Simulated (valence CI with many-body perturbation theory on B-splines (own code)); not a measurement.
Hyperfine factors and g values of Bk LXVII

Computed by valence CI with perturbative core correlation (CI+MBPT): three valence electrons over a frozen Dirac-Fock core [Ar] 3d10, a basis of 11 s, 11 p, 9 d, 7 f, 5 g, 2 h, 1 i functions for each j, with the one-electron correlation potential Σ1, the two-electron term Σ2, the three-electron term Σ3, Breit, model QED; selected CI, second order for the rest (own B-spline code, finite nucleus).

The last digits are not significant, and no measured levels were compared; by estimate large intervals hold to a few tenths of a per cent, small ones and those within an open d or f shell to about a per cent.

A/g_I is the dipole constant over the nuclear g factor μ/I (μ in nuclear magnetons, uniformly magnetised nucleus), B/Q the quadrupole constant per barn. Both hold the static response of the core; the bare values leave it out. Large factors of s and p1/2 electrons are usually good to 5 to 10 %; those of open d and f shells near neutrality can be off by tens of per cent, and small factors of p3/2, d and f electrons come from cancelling terms and can be off by a factor of two or in sign, in half-filled shells by more. B is blank for J = 1/2, where it vanishes, and for nearly pure S terms. Energies count from the lowest level.

Levels are named by their leading jj configuration (3d3/2^4 stands for four electrons in 3d with j = 3/2), which in mixed levels can hold well under half, so a name can repeat and another be missing. Letters in brackets count levels of one name in rising energy.

| Level | E (eV) | g | A/g_I (MHz) | A/g_I bare | B/Q (MHz/b) | B/Q bare |
| --- | --- | --- | --- | --- | --- | --- |
| (4s^2 4p1/2) J=1/2 | 0.0 | 0.651 | 2800000 | 2730000 |  |  |
| (4s 4p1/2^2) J=1/2 | 163.3 | 2.059 | 7640000 | 7440000 |  |  |
| (4s^2 4p3/2) J=3/2 | 422.6 | 1.324 | 177000 | 170000 | 387000 | 378000 |
| (4s 4p1/2 4p3/2) J=3/2 [a] | 564.7 | 1.625 | 1560000 | 1520000 | 316000 | 309000 |
| (4s 4p1/2 4p3/2) J=5/2 | 577.7 | 1.332 | 2190000 | 2130000 | 336000 | 328000 |
| (4s 4p1/2 4p3/2) J=3/2 [b] | 594.6 | 1.008 | 160000 | 155000 | 192000 | 187000 |
| (4s 4p1/2 4p3/2) J=1/2 | 597.3 | 1.291 | -3160000 | -3080000 |  |  |
| (4s^2 4d3/2) J=3/2 | 670.5 | 0.801 | 66400 | 67400 | 72000 | 71500 |
| (4s^2 4d5/2) J=5/2 | 752.5 | 1.194 | 52500 | 52700 | 71000 | 70000 |
| (4p1/2^2 4p3/2) J=3/2 | 756.9 | 1.311 | 198000 | 191000 | 365000 | 356000 |
| (4s 4p1/2 4d3/2) J=3/2 [a] | 800.0 | 0.511 | -638000 | -620000 | 71600 | 70800 |
| (4s 4p1/2 4d3/2) J=5/2 | 812.5 | 1.016 | 2120000 | 2070000 | 45400 | 45500 |
| (4s 4p1/2 4d3/2) J=1/2 | 831.6 | 0.418 | -3330000 | -3240000 |  |  |
| (4s 4p1/2 4d3/2) J=3/2 [b] | 835.3 | 1.248 | 2080000 | 2030000 | 48000 | 47300 |
| (4s 4p1/2 4d5/2) J=5/2 [a] | 896.5 | 1.358 | 703000 | 688000 | 69600 | 68500 |
| (4s 4p1/2 4d5/2) J=7/2 | 906.5 | 1.233 | 1500000 | 1460000 | 31500 | 31500 |
| (4s 4p1/2 4d5/2) J=5/2 [b] | 915.1 | 1.032 | -19400 | -16500 | 75000 | 73700 |
| (4s 4p1/2 4d5/2) J=3/2 | 917.4 | 1.114 | -1950000 | -1900000 | 35500 | 35100 |
| (4p1/2^2 4d3/2) J=3/2 | 987.4 | 0.782 | 89100 | 87400 | 71300 | 70800 |
| (4s 4p3/2^2) J=5/2 | 994.5 | 1.444 | 1680000 | 1630000 | 56400 | 55100 |
| (4s^2 4f5/2) J=5/2 | 1004.2 | 0.849 | 13200 | 15200 | 24300 | 22100 |
| (4s 4p3/2^2) J=1/2 | 1019.3 | 1.952 | 7680000 | 7480000 |  |  |
| (4s 4p3/2^2) J=3/2 | 1023.8 | 1.192 | -1320000 | -1280000 | -44500 | -43500 |
| (4s^2 4f7/2) J=7/2 | 1031.2 | 1.136 | 25900 | 26800 | 24600 | 21100 |
| (4p1/2^2 4d5/2) J=5/2 | 1081.7 | 1.188 | 2280 | 5900 | 59200 | 58400 |
| (4s 4p1/2 4f5/2) J=5/2 [a] | 1146.9 | 0.703 | -446000 | -433000 | 21100 | 19000 |
| (4s 4p1/2 4f5/2) J=7/2 | 1157.3 | 0.995 | 1470000 | 1430000 | -10400 | -11700 |
| (4s 4p1/2 4f5/2) J=5/2 [b] | 1163.9 | 1.060 | 1020000 | 1000000 | 44300 | 42000 |
| (4s 4p1/2 4f5/2) J=3/2 | 1164.7 | 0.646 | -2050000 | -2000000 | -132 | -1060 |
| (4p1/2 4p3/2^2) J=3/2 | 1173.3 | 1.445 | -324000 | -317000 | 15400 | 15000 |
| (4p1/2 4p3/2^2) J=5/2 | 1175.1 | 1.181 | 738000 | 717000 | 13500 | 13200 |
| (4s 4p1/2 4f7/2) J=7/2 [a] | 1176.1 | 1.220 | 345000 | 338000 | 17300 | 13900 |
| (4s 4p1/2 4f7/2) J=9/2 | 1186.7 | 1.181 | 1170000 | 1140000 | -22000 | -24500 |
| (4p1/2 4p3/2^2) J=1/2 | 1187.0 | 0.656 | 2820000 | 2740000 |  |  |
| (4s 4p1/2 4f7/2) J=7/2 [b] | 1190.3 | 1.054 | 40900 | 42000 | 50900 | 47100 |
| (4s 4p1/2 4f7/2) J=5/2 | 1192.5 | 1.062 | -1400000 | -1360000 | -881 | -3090 |
| (4s 4p3/2 4d3/2) J=3/2 [a] | 1235.2 | 1.280 | 840000 | 817000 | -2450 | -3060 |
| (4s 4p3/2 4d3/2) J=1/2 [a] | 1235.5 | 2.225 | 3640000 | 3540000 |  |  |
| (4s 4p3/2 4d3/2) J=5/2 [a] | 1236.0 | 1.228 | 1070000 | 1040000 | 153000 | 149000 |
| (4s 4p3/2 4d3/2) J=7/2 | 1241.7 | 1.218 | 1200000 | 1170000 | 432000 | 422000 |

The run behind this needed 2.1 min (wall time) on one thread of Arm Neoverse V1. The host was shared, so the time is rough.
